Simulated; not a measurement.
Q: Isoelectronic series with 16 electrons, all held in the configuration [Ne] 3s2 3p4, which need not be the ground one along the series. Method: scalar-relativistic Kohn-Sham, LDA (Slater exchange, Perdew-Wang correlation), spin-polarised, spherical densities, point nucleus; open shells are filled with parallel spins first (spin-orbit coupling, left out, can overturn this in heavy ions); computed with a radial shooting solver on a logarithmic mesh with Libxc functionals. Total energies (hartree) and mean radii <r> (bohr):

ion,E (hartree),3p down,3p up
S,-397.85962,2.122,2.044
Sc5+,-754.57714,1.058,1.050
Ga15+,-1829.61549,0.5596,0.5581
Kr20+,-2551.68483,0.4542,0.4533
Nb25+,-3400.29781,0.3822,0.3815
Pd30+,-4378.82260,0.3296,0.3291
Sb35+,-5491.28570,0.2894,0.2891
Ba40+,-6742.4628,0.2577,0.2575
Pm45+,-8137.9995,0.2320,0.2318
Dy50+,-9684.5703,0.2107,0.2106
Lu55+,-11390.0904,0.1928,0.1926
Os60+,-13264.0001,0.1774,0.1773
Tl65+,-15317.6560,0.1641,0.1640
Rn70+,-17564.8807,0.1525,0.1524
Pa75+,-20022.7569,0.1422,0.1421
Cm80+,-22712.8154,0.1330,0.1330
Md85+,-25662.8890,0.1248,0.1247
Sg90+,-28910.1580,0.1173,0.1173
Rg95+,-32506.4971,0.1106,0.1105
Lv100+,-36528.7164,0.1044,0.1044

Estimate the row of Fe10+.

A: E (hartree) -1231.31570; 3p down 0.7296; 3p up 0.7267.

Cost: 21 timed runs behind this needed 0.14 to 0.18 s of wall time each (median 0.16 s), on one thread (processor not recorded).
